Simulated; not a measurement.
Values are calculated unless marked as measured or tabulated.
Rf I, 104 electrons, occupied as [Rn] 5f13 6d3 7s2 (not the ground configuration).

Level of theory: Dirac Kohn-Sham, PBE, spin-unpolarised, spherical densities, finite nucleus; open shells are shared between the two j in proportion to 2j + 1; Fermi nuclear charge, rms radius 5.95 fm (estimated from 0.836 A^(1/3) + 0.57 fm) (a radial shooting solver on a logarithmic mesh with Libxc functionals).

Energy parts (eV):
| part | energy |
|---|---|
| total | -1053416.92 |
| kinetic | 1397441.26 |
| electron-nucleus | -2818859.47 |
| Hartree | 384472.06 |
| exchange-correlation | -16470.77 |

Orbitals (lengths in bohr, moments of r in powers of bohr; r(max) is where P^2 peaks):
| orbital | occ. | eigenvalue (eV) | <r^2> | r(max) | <1/r> | <r^4> | small-component weight |
|---|---|---|---|---|---|---|---|
| 1s1/2 | 2 | -157127.0 | 0.0001814 | 0.006357 | 155.8 | 9.894e-08 | 1.71e-01 |
| 2s1/2 | 2 | -30831.20 | 0.002613 | 0.03978 | 40.68 | 0.00001250 | 4.13e-02 |
| 2p1/2 | 2 | -29921.77 | 0.001736 | 0.02712 | 40.87 | 6.793e-06 | 4.17e-02 |
| 2p3/2 | 4 | -22730.29 | 0.002888 | 0.03777 | 26.31 | 0.00001646 | 3.32e-02 |
| 3s1/2 | 2 | -8080.779 | 0.01705 | 0.1133 | 14.53 | 0.0004451 | 1.44e-02 |
| 3p1/2 | 2 | -7649.197 | 0.01506 | 0.1039 | 14.48 | 0.0003664 | 1.44e-02 |
| 3p3/2 | 4 | -5940.205 | 0.02105 | 0.1247 | 10.61 | 0.0006947 | 1.19e-02 |
| 3d3/2 | 4 | -5263.176 | 0.01555 | 0.09487 | 10.51 | 0.0004255 | 1.18e-02 |
| 3d5/2 | 6 | -4945.722 | 0.01710 | 0.1002 | 9.848 | 0.0005051 | 1.12e-02 |
| 4s1/2 | 2 | -2206.199 | 0.07726 | 0.2510 | 6.223 | 0.008538 | 5.49e-03 |
| 4p1/2 | 2 | -2001.360 | 0.07571 | 0.2457 | 6.125 | 0.008390 | 5.40e-03 |
| 4p3/2 | 4 | -1529.313 | 0.1007 | 0.2845 | 4.803 | 0.01468 | 4.42e-03 |
| 4d3/2 | 4 | -1207.751 | 0.09710 | 0.2708 | 4.632 | 0.01438 | 4.20e-03 |
| 4d5/2 | 6 | -1126.069 | 0.1045 | 0.2813 | 4.397 | 0.01659 | 3.98e-03 |
| 4f5/2 | 6 | -702.5257 | 0.09255 | 0.2329 | 4.168 | 0.01469 | 3.63e-03 |
| 4f7/2 | 8 | -679.3143 | 0.09591 | 0.2374 | 4.080 | 0.01571 | 3.54e-03 |
| 5s1/2 | 2 | -526.8765 | 0.3095 | 0.5065 | 2.846 | 0.1334 | 1.97e-03 |
| 5p1/2 | 2 | -439.7542 | 0.3264 | 0.5145 | 2.737 | 0.1508 | 1.86e-03 |
| 5p3/2 | 4 | -313.1018 | 0.4338 | 0.5903 | 2.225 | 0.2670 | 1.48e-03 |
| 5d3/2 | 4 | -185.7338 | 0.5118 | 0.6192 | 2.011 | 0.3899 | 1.25e-03 |
| 5d5/2 | 6 | -167.1620 | 0.5540 | 0.6421 | 1.914 | 0.4581 | 1.17e-03 |
| 5f5/2 | 5.57143 | -23.9248 | 0.9861 | 0.7312 | 1.452 | 1.876 | 7.14e-04 |
| 5f7/2 | 7.42857 | -20.8241 | 1.049 | 0.7463 | 1.410 | 2.162 | 6.80e-04 |
| 6s1/2 | 2 | -80.5422 | 1.436 | 1.044 | 1.204 | 2.955 | 5.04e-04 |
| 6p1/2 | 2 | -52.9616 | 1.739 | 1.117 | 1.084 | 4.482 | 4.16e-04 |
| 6p3/2 | 4 | -31.6114 | 2.570 | 1.328 | 0.8594 | 10.04 | 2.81e-04 |
| 6d3/2 | 1.2 | -3.7428 | 7.091 | 1.780 | 0.5412 | 104.0 | 1.09e-04 |
| 6d5/2 | 1.8 | -2.6449 | 8.821 | 1.915 | 0.4902 | 168.9 | 8.86e-05 |
| 7s1/2 | 2 | -6.2401 | 11.47 | 2.688 | 0.3976 | 209.0 | 5.87e-05 |

The highest occupied level is 6d5/2 at -2.645 eV. Summed over all electrons, <r^2> = 89.00 bohr^2, which gives a Langevin (diamagnetic) susceptibility term of -70.5 x 10^-6 cm^3/mol.

Timing: the run behind this took 0.28 s of wall time on one thread (processor not recorded).
